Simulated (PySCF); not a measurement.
Identify the unknown among the candidates.

All candidates are C3H8O2SSi.

| technique | computed result |
| --- | --- |
| 13C NMR | chemical shifts (computed TMS as zero) by class: 229.2 (1 C), 75.8 (1 C), 60.0 (1 C) ppm [GIAO PBE0/pcSseg-1] |
| 1H NMR | chemical shifts (computed TMS as zero) by class: 4.95 (2 H), 4.90 (3 H), 4.36 (3 H) ppm [GIAO PBE0/pcSseg-1] |
| Rotational structure | rotational constants A, B, C: 3.769, 0.842, 0.701 GHz [GFN2-xTB] |
| UV, strongest line | among the 6 lowest singlet transitions: S2 at 5.45 eV (227 nm, f = 0.108) [TDDFT PBE0/def2-SVPD] |
| Triplet | lowest triplet excitation (Tamm–Dancoff): 3.14 eV [TDA PBE0/def2-SVPD] |
| UV, first state | lowest singlet excitation: 3.52 eV (352 nm, f = 0.000) [TDDFT PBE0/def2-SVPD] |

Gas-phase values; electronic properties from PySCF, density fitting. Levels stand in brackets. One conformer (not necessarily the lowest) at the GFN2-xTB geometry, without solvent, vibrations or thermal averaging. NMR classes are plain means over equivalent atoms (diastereotopic ones count apart unless rotation or inversion swaps them), as if these changed places fast.

**Question.** Which candidate is it?
A. `CO[Si@H]1OCCS1`
B. `O[SiH](O)SC1CC1`
C. `CC(=S)OCO[SiH3]`
D. `COC(=S)CO[SiH3]`
E. `CO[Si@@H](S)CC=O`

**Answer.** D. It is `COC(=S)CO[SiH3]`. Numbering: `[CH3:1][O:2][C:3](=[S:4])[CH2:5][O:6][SiH3:7]`. Its formula, C3H8O2SSi, gives 1 degree of unsaturation: 0 rings and 1 π bond in the structure found. 3 carbons fall into 3 classes; from least to most shielded: thiocarbonyl carbon [C3] (229.2 ppm), sp3 carbon bound to oxygen [C5] (75.8 ppm), methoxy carbon [C1] (60.0 ppm). Hydrogen classes from least to most shielded: 2 H on an sp3 carbon bound to oxygen, C5 (4.95 ppm), 3 H on an oxygen-bound silicon, Si7 (4.90 ppm), 3 H on a methoxy carbon, C1 (4.36 ppm). S1 is mainly HOMO→LUMO (weight 0.99); the largest Löwdin shares of the orbital it empties are 0.74 on the thiocarbonyl sulfur and 0.12 on the thiocarbonyl carbon, of the orbital it fills 0.37 on the thiocarbonyl carbon, 0.34 on the thiocarbonyl sulfur, 0.16 on the oxygen bonded to 2 C and 0.06 on the sp3 carbon bound to oxygen. The optimised geometry has point group C1 and is an asymmetric top.

The others, at the same levels:
- `CO[Si@@H](S)CC=O` fails: its computed 13C shifts are 211.9 (1 C), 53.2 (1 C), 43.4 (1 C) ppm, 1H shifts are 10.11 (1 H), 5.78 (1 H), 3.77 (3 H), 2.40 (1 H), 2.22 (1 H), 0.93 (1 H) ppm and lowest singlet excitation is 4.38 eV (283 nm, f = 0.000) (against 3.52 eV).
- `CC(=S)OCO[SiH3]` fails: its computed 13C shifts are 225.9 (1 C), 97.4 (1 C), 35.6 (1 C) ppm, 1H shifts are 6.02 (2 H), 4.88 (3 H), 2.81 (3 H) ppm and rotational constant A is 3.966 GHz (against 3.769 GHz).
- `O[SiH](O)SC1CC1` fails: it has 2 carbon classes against 3; its computed 13C shifts are 12.2 (1 C), 10.2 (2 C) ppm, 1H shifts are 5.37 (1 H), 1.97 (2 H), 1.88 (1 H), 0.84 (2 H), 0.41 (2 H) ppm and rotational constant A is 3.944 GHz (against 3.769 GHz).
- `CO[Si@H]1OCCS1` fails: its computed 13C shifts are 67.1 (1 C), 51.1 (1 C), 36.7 (1 C) ppm, 1H shifts are 5.46 (1 H), 4.31 (1 H), 3.92 (3 H), 3.54 (1 H), 3.22 (1 H), 2.62 (1 H) ppm and lowest singlet excitation is 5.45 eV (227 nm, f = 0.002) (against 3.52 eV).

Each candidate is one conformer, not necessarily the lowest. The conformers computed, where there is a choice (atom-mapped SMILES and torsion angles):
- `[CH3:1][O:2][C:3](=[S:4])[CH2:5][O:6][SiH3:7]`: C1–O2–C3–S4 -1°, O2–C3–C5–O6 -12°, C3–C5–O6–Si7 164°
- `[CH3:1][O:2][Si@@H:3]([SH:4])[CH2:5][CH:6]=[O:7]`: C1–O2–Si3–S4 50°, O2–Si3–C5–C6 176°, Si3–C5–C6–O7 10°, H–S4–Si3–O2 170°
- `[CH3:1][C:2](=[S:3])[O:4][CH2:5][O:6][SiH3:7]`: C1–C2–O4–C5 -179°, C2–O4–C5–O6 179°, O4–C5–O6–Si7 0°
- `[OH:1][SiH:2]([OH:3])[S:4][CH:5]1[CH2:6][CH2:7]1`: O1–Si2–S4–C5 -173°, Si2–S4–C5–C6 -93°, H–O1–Si2–O3 -163°, H–O3–Si2–O1 33°

The conformers of `CO[Si@H]1OCCS1` aren't listed.

Cost: 9 timed runs behind this (inputs of 15 atoms) needed 25 to 80 s of wall time each (median 45 s), on one thread of Arm Neoverse N1 or Arm Neoverse V1 (where recorded). Of these: PBE0/pcSseg-1 NMR shielding (5 runs), 25 to 51 s each; TDDFT PBE0/def2-SVPD (3 runs), 50 to 80 s each. This isn't a like-for-like benchmark. Some hosts were shared with other jobs.
